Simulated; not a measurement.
# Molecular dynamics of C2H8BFN2

Input:

```yaml
crystal:
  periodic: [false, false, false]
  atoms:
    - { symbol: B, position_ang: [-0.5664, 0.849, 0.1832] }
    - { symbol: "N", position_ang: [0.5757, -0.1579, 1.1468] }
    - { symbol: C, position_ang: [0.0849, -1.32, 1.8621] }
    - { symbol: "N", position_ang: [0.0208, 0.5127, -0.971] }
    - { symbol: C, position_ang: [-0.1068, 0.7738, -2.3761] }
    - { symbol: H, position_ang: [0.8329, -0.2032, -0.1743] }
    - { symbol: F, position_ang: [-1.5257, 1.5524, 0.7485] }
    - { symbol: H, position_ang: [1.2152, 0.3801, 1.719] }
    - { symbol: H, position_ang: [-0.5441, -1.9001, 1.1892] }
    - { symbol: H, position_ang: [0.9157, -1.9475, 2.1933] }
    - { symbol: H, position_ang: [-0.5113, -1.0448, 2.7372] }
    - { symbol: H, position_ang: [-0.9357, 1.4519, -2.5957] }
    - { symbol: H, position_ang: [0.8185, 1.2192, -2.7521] }
    - { symbol: H, position_ang: [-0.2735, -0.1657, -2.9101] }
magnetization:
  spin_polarized: true
basis:
  gaussian: { orbitals: STO-3G }
hamiltonian:
  xc: pbe0
md:
  timestep: 0.5
  n_steps: 150
  ensemble: nve
  temperature: 600.0
  initial_velocities: maxwell_boltzmann
  seed: 413436
```

Launched with:

```bash
$ dft run input.yaml --threads 1 --pin off --max-ram 2048MiB --backend cpu --events-out ev --progress --plain --runs-dir out
```

It starts from a rough guess of a transition structure, not a stationary point.

Output, in part (one step line in 3, the closing report, with atoms numbered from 0):

```
md step     0: t =     0.00 fs  T =   600.0 K  F+E_penalty+E_count = -8457.07121924 eV  E_kin = 0.930672 eV  conserved = -8456.14054725 eV  (24 SCF iters)
md step     3: t =     1.50 fs  T =   526.4 K  F+E_penalty+E_count = -8456.95335860 eV  E_kin = 0.816485 eV  conserved = -8456.13687335 eV  (28 SCF iters)
md step     6: t =     3.00 fs  T =   534.7 K  F+E_penalty+E_count = -8456.96813646 eV  E_kin = 0.829311 eV  conserved = -8456.13882595 eV  (28 SCF iters)
md step     9: t =     4.50 fs  T =   538.2 K  F+E_penalty+E_count = -8456.97281443 eV  E_kin = 0.834860 eV  conserved = -8456.13795418 eV  (28 SCF iters)
md step    12: t =     6.00 fs  T =   577.8 K  F+E_penalty+E_count = -8457.03306687 eV  E_kin = 0.896280 eV  conserved = -8456.13678685 eV  (27 SCF iters)
md step    15: t =     7.50 fs  T =   750.8 K  F+E_penalty+E_count = -8457.30240314 eV  E_kin = 1.164658 eV  conserved = -8456.13774557 eV  (27 SCF iters)
md step    18: t =     9.00 fs  T =   971.4 K  F+E_penalty+E_count = -8457.64693855 eV  E_kin = 1.506773 eV  conserved = -8456.14016593 eV  (27 SCF iters)
md step    21: t =    10.50 fs  T =  1077.3 K  F+E_penalty+E_count = -8457.81057339 eV  E_kin = 1.671075 eV  conserved = -8456.13949791 eV  (27 SCF iters)
md step    24: t =    12.00 fs  T =  1084.3 K  F+E_penalty+E_count = -8457.82155148 eV  E_kin = 1.681877 eV  conserved = -8456.13967437 eV  (28 SCF iters)
md step    27: t =    13.50 fs  T =   991.7 K  F+E_penalty+E_count = -8457.67781715 eV  E_kin = 1.538171 eV  conserved = -8456.13964662 eV  (27 SCF iters)
md step    30: t =    15.00 fs  T =   819.0 K  F+E_penalty+E_count = -8457.40911171 eV  E_kin = 1.270396 eV  conserved = -8456.13871533 eV  (27 SCF iters)
md step    33: t =    16.50 fs  T =   667.1 K  F+E_penalty+E_count = -8457.17209626 eV  E_kin = 1.034709 eV  conserved = -8456.13738720 eV  (27 SCF iters)
md step    36: t =    18.00 fs  T =   655.7 K  F+E_penalty+E_count = -8457.15426758 eV  E_kin = 1.017049 eV  conserved = -8456.13721880 eV  (28 SCF iters)
md step    39: t =    19.50 fs  T =   825.6 K  F+E_penalty+E_count = -8457.41874250 eV  E_kin = 1.280555 eV  conserved = -8456.13818789 eV  (27 SCF iters)
md step    42: t =    21.00 fs  T =  1083.7 K  F+E_penalty+E_count = -8457.82109596 eV  E_kin = 1.680976 eV  conserved = -8456.14012023 eV  (27 SCF iters)
md step    45: t =    22.50 fs  T =  1257.9 K  F+E_penalty+E_count = -8458.09252578 eV  E_kin = 1.951125 eV  conserved = -8456.14140094 eV  (27 SCF iters)
md step    48: t =    24.00 fs  T =  1252.7 K  F+E_penalty+E_count = -8458.08354748 eV  E_kin = 1.943096 eV  conserved = -8456.14045175 eV  (27 SCF iters)
md step    51: t =    25.50 fs  T =  1134.1 K  F+E_penalty+E_count = -8457.89820330 eV  E_kin = 1.759198 eV  conserved = -8456.13900570 eV  (26 SCF iters)
md step    54: t =    27.00 fs  T =  1028.4 K  F+E_penalty+E_count = -8457.73303283 eV  E_kin = 1.595160 eV  conserved = -8456.13787332 eV  (27 SCF iters)
md step    57: t =    28.50 fs  T =  1030.7 K  F+E_penalty+E_count = -8457.73791921 eV  E_kin = 1.598789 eV  conserved = -8456.13913008 eV  (25 SCF iters)
md step    60: t =    30.00 fs  T =  1058.4 K  F+E_penalty+E_count = -8457.78105659 eV  E_kin = 1.641640 eV  conserved = -8456.13941661 eV  (26 SCF iters)
md step    63: t =    31.50 fs  T =  1091.1 K  F+E_penalty+E_count = -8457.83162695 eV  E_kin = 1.692496 eV  conserved = -8456.13913121 eV  (27 SCF iters)
md step    66: t =    33.00 fs  T =  1133.4 K  F+E_penalty+E_count = -8457.89935869 eV  E_kin = 1.758084 eV  conserved = -8456.14127518 eV  (27 SCF iters)
md step    69: t =    34.50 fs  T =  1053.7 K  F+E_penalty+E_count = -8457.77380758 eV  E_kin = 1.634415 eV  conserved = -8456.13939301 eV  (27 SCF iters)
md step    72: t =    36.00 fs  T =   986.5 K  F+E_penalty+E_count = -8457.66773387 eV  E_kin = 1.530135 eV  conserved = -8456.13759850 eV  (27 SCF iters)
md step    75: t =    37.50 fs  T =  1073.3 K  F+E_penalty+E_count = -8457.80424248 eV  E_kin = 1.664745 eV  conserved = -8456.13949708 eV  (27 SCF iters)
md step    78: t =    39.00 fs  T =  1148.1 K  F+E_penalty+E_count = -8457.92241883 eV  E_kin = 1.780824 eV  conserved = -8456.14159491 eV  (27 SCF iters)
md step    81: t =    40.50 fs  T =  1082.9 K  F+E_penalty+E_count = -8457.81796043 eV  E_kin = 1.679744 eV  conserved = -8456.13821613 eV  (27 SCF iters)
md step    84: t =    42.00 fs  T =  1076.2 K  F+E_penalty+E_count = -8457.80856428 eV  E_kin = 1.669346 eV  conserved = -8456.13921841 eV  (27 SCF iters)
md step    87: t =    43.50 fs  T =  1075.9 K  F+E_penalty+E_count = -8457.80854877 eV  E_kin = 1.668896 eV  conserved = -8456.13965317 eV  (27 SCF iters)
md step    90: t =    45.00 fs  T =  1026.9 K  F+E_penalty+E_count = -8457.73211430 eV  E_kin = 1.592863 eV  conserved = -8456.13925090 eV  (27 SCF iters)
md step    93: t =    46.50 fs  T =   981.3 K  F+E_penalty+E_count = -8457.66018946 eV  E_kin = 1.522091 eV  conserved = -8456.13809886 eV  (27 SCF iters)
md step    96: t =    48.00 fs  T =   983.9 K  F+E_penalty+E_count = -8457.66683952 eV  E_kin = 1.526133 eV  conserved = -8456.14070683 eV  (26 SCF iters)
md step    99: t =    49.50 fs  T =   898.7 K  F+E_penalty+E_count = -8457.53211234 eV  E_kin = 1.394050 eV  conserved = -8456.13806188 eV  (27 SCF iters)
md step   102: t =    51.00 fs  T =   884.0 K  F+E_penalty+E_count = -8457.50798783 eV  E_kin = 1.371120 eV  conserved = -8456.13686743 eV  (27 SCF iters)
md step   105: t =    52.50 fs  T =  1032.5 K  F+E_penalty+E_count = -8457.74051776 eV  E_kin = 1.601591 eV  conserved = -8456.13892662 eV  (27 SCF iters)
md step   108: t =    54.00 fs  T =  1187.5 K  F+E_penalty+E_count = -8457.98240985 eV  E_kin = 1.842003 eV  conserved = -8456.14040639 eV  (26 SCF iters)
md step   111: t =    55.50 fs  T =  1247.6 K  F+E_penalty+E_count = -8458.07412013 eV  E_kin = 1.935163 eV  conserved = -8456.13895734 eV  (26 SCF iters)
md step   114: t =    57.00 fs  T =  1292.7 K  F+E_penalty+E_count = -8458.14609944 eV  E_kin = 2.005061 eV  conserved = -8456.14103798 eV  (26 SCF iters)
md step   117: t =    58.50 fs  T =  1199.9 K  F+E_penalty+E_count = -8458.00186061 eV  E_kin = 1.861120 eV  conserved = -8456.14074078 eV  (27 SCF iters)
md step   120: t =    60.00 fs  T =  1011.2 K  F+E_penalty+E_count = -8457.70443870 eV  E_kin = 1.568427 eV  conserved = -8456.13601145 eV  (26 SCF iters)
md step   123: t =    61.50 fs  T =  1060.5 K  F+E_penalty+E_count = -8457.78258687 eV  E_kin = 1.645004 eV  conserved = -8456.13758298 eV  (26 SCF iters)
md step   126: t =    63.00 fs  T =  1238.0 K  F+E_penalty+E_count = -8458.06235224 eV  E_kin = 1.920271 eV  conserved = -8456.14208092 eV  (26 SCF iters)
md step   129: t =    64.50 fs  T =  1224.4 K  F+E_penalty+E_count = -8458.03814715 eV  E_kin = 1.899177 eV  conserved = -8456.13896991 eV  (26 SCF iters)
md step   132: t =    66.00 fs  T =  1212.0 K  F+E_penalty+E_count = -8458.01897157 eV  E_kin = 1.879991 eV  conserved = -8456.13898043 eV  (26 SCF iters)
md step   135: t =    67.50 fs  T =  1190.5 K  F+E_penalty+E_count = -8457.98885285 eV  E_kin = 1.846669 eV  conserved = -8456.14218403 eV  (25 SCF iters)
md step   138: t =    69.00 fs  T =   970.3 K  F+E_penalty+E_count = -8457.64183458 eV  E_kin = 1.505033 eV  conserved = -8456.13680165 eV  (27 SCF iters)
md step   141: t =    70.50 fs  T =   908.2 K  F+E_penalty+E_count = -8457.54559983 eV  E_kin = 1.408761 eV  conserved = -8456.13683892 eV  (26 SCF iters)
md step   144: t =    72.00 fs  T =  1004.7 K  F+E_penalty+E_count = -8457.70080065 eV  E_kin = 1.558452 eV  conserved = -8456.14234849 eV  (27 SCF iters)
md step   147: t =    73.50 fs  T =   923.1 K  F+E_penalty+E_count = -8457.56908277 eV  E_kin = 1.431775 eV  conserved = -8456.13730826 eV  (27 SCF iters)
md step   150: t =    75.00 fs  T =   983.8 K  F+E_penalty+E_count = -8457.66437191 eV  E_kin = 1.525971 eV  conserved = -8456.13840123 eV  (26 SCF iters)
Total energy: -8457.66439244 eV, -310.8134336112 hartree
Atom 0 at    -0.039648     0.751980     0.342289 Å, force    -3.412778     0.823610     0.455237 eV/Å
Atom 1 at     0.419052     0.126470     1.587592 Å, force     0.392613    -1.525221    -5.907731 eV/Å
Atom 2 at    -0.107666    -1.304306     1.542016 Å, force     0.640791     1.317796     4.767715 eV/Å
Atom 3 at     0.410191     0.557525    -0.963191 Å, force    -2.007717     0.757976     1.342655 eV/Å
Atom 4 at    -0.686135     0.761413    -1.929560 Å, force     1.206590    -1.994644    -2.770909 eV/Å
Atom 5 at     1.277467     0.152175    -1.246318 Å, force     1.612963    -0.937375    -0.899111 eV/Å
Atom 6 at    -1.335777     1.333568     0.248232 Å, force     2.429937    -0.450261     1.882840 eV/Å
Atom 7 at     0.421058     0.738691     2.362760 Å, force    -0.702780     0.392500     3.154176 eV/Å
Atom 8 at     0.060371    -1.851411     0.605315 Å, force     0.243501     0.433482    -0.184071 eV/Å
Atom 9 at     0.454390    -1.778803     2.415259 Å, force    -0.787457    -0.324870    -1.377499 eV/Å
Atom 10 at    -1.192004    -1.329969     1.844863 Å, force     0.516474    -0.279707    -0.619468 eV/Å
Atom 11 at    -1.670405     0.754373    -1.397466 Å, force     0.896177    -0.059844    -0.489397 eV/Å
Atom 12 at    -0.523469     1.691294    -2.456848 Å, force    -0.374441     1.108981    -0.374449 eV/Å
Atom 13 at    -0.574728    -0.035360    -2.738799 Å, force    -0.653873     0.737578     1.020010 eV/Å
Dipole moment:     0.045101    -0.127791    -0.083246 e Å
```

All steps were run. The conserved energy stayed within 0.38 meV per atom of its start (net change 0.15 meV per atom), so the integration is sound. The system heated up, since it started high on the potential surface and ran downhill. A run of 0.075 ps of so small a system gives no equilibrium averages. The orbitals stay closed-shell, which can raise the energy where a bond breaks towards radicals; this wasn't checked here. Limits of this set-up: minimal basis.

The step under study would form N2–H6 and break B1–N2, N4–H6. These pairs go: N2–H6 1.35 → 2.96 Å, B1–N2 1.80 → 1.47 Å, N4–H6 1.34 → 1.00 Å. In the last frame they stand as before the step (other bonds may differ from the relaxed reactants and products). It ends as one piece, C2H8BFN2. Pairs count as bonded within 1.25 times the sum of covalent radii (0.12 Å more for H–H).

Last frame:

```xyz
14
Properties=species:S:1:pos:R:3
B -0.040 0.752 0.342
N 0.419 0.127 1.588
C -0.108 -1.304 1.542
N 0.410 0.557 -0.963
C -0.686 0.761 -1.930
H 1.278 0.152 -1.246
F -1.336 1.334 0.248
H 0.421 0.739 2.363
H 0.060 -1.851 0.605
H 0.454 -1.779 2.415
H -1.192 -1.330 1.845
H -1.670 0.754 -1.397
H -0.523 1.691 -2.457
H -0.575 -0.035 -2.739
```

Run time: 23 min on 1 thread of Intel(R) Xeon(R) Processor @ 2.50GHz (Skylake/Cascade Lake) (shared host), peak memory 0.16 GiB.
